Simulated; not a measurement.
**Interaction energy ladder**

The pair of HBr (SMILES Br, atoms 1–2) and CH₂F₂ (SMILES FCF, atoms 3–7), both closed shells, in one local arrangement (a lower one may exist), relaxed at PBE0-D4/def2-TZVP:

Br1  (0.322, -0.322, -3.287)
H2  (-0.076, -0.032, -1.952)
F3  (0.470, -1.076, 0.689)
C4  (-0.044, 0.094, 1.122)
F5  (-0.619, 0.722, 0.063)
H6  (-0.818, -0.109, 1.866)
H7  (0.766, 0.722, 1.500)
(Å)

Basis: def2-TZVPPD, with def2-QZVPPD for the basis limit; cores frozen in the correlated methods. Filled d shells of the heavier atoms are correlated. The def2 sets are not built for correlating such inner shells, so the correlated values are less sure here. B3LYP uses VWN-RPA correlation. Extrapolation: Hartree–Fock as exp(−7.88 √X), correlation as X^−2.97. Interaction energies count from these two fragments, frozen as in the pair, with the counterpoise correction; negative means bound.

(1) What is the interaction energy by CCSD(T) at an estimated basis limit (MP2 extrapolated from triple and quadruple zeta, plus CCSD(T) − MP2 in triple zeta)? (Judge from chemistry; the value comes from the calculation.)

(2) Which atoms make the shortest contact between the fragments?

No T1 diagnostic of these runs exceeds 0.012.

Results:

(1) By the calculation: -2.10 kcal/mol. Hartree–Fock alone gives -0.72 kcal/mol at the basis limit. It counts from the two fragments frozen as in the pair.

The same quantity by other methods in triple zeta, and each one's difference from that estimate:
```csv
method,E_int (kcal/mol),difference
PBE-D4,-2.15,-0.05
revPBE-D4,-1.74,0.36
BLYP-D4,-1.83,0.27
r2SCAN-D4,-2.10,-0.01
B97M-V,-2.03,0.07
PBE0-D4,-2.09,0.01
B3LYP-D4,-2.02,0.08
HSE06-D4,-2.10,0.00
wB97X-V,-2.01,0.08
wB97M-V,-1.94,0.16
B2PLYP,-1.48,0.62
HF,-0.73,1.37
MP2,-1.93,0.17
CCSD,-1.61,0.49
CCSD(T),-1.80,0.29
```
Differences are method less estimate.

(2) H2 and F5, 2.22 Å apart.

Basis-set superposition shift (counterpoise-corrected less uncorrected): CCSD(T) 0.70; MP2 0.70; HF 0.11; PBE0-D4 0.12; wB97M-V 0.10 kcal/mol.

For scale, one of the runs: CCSD(T)/def2-TZVPPD, 225 basis functions, launched by `dft run in.yaml --threads 4 --pin off --events-out ev --progress --plain --max-ram 9574MiB`. The run took 2.4 min on 4 CPU threads of an Arm Neoverse V1 (shared host), with 4 GiB of host memory at its peak.
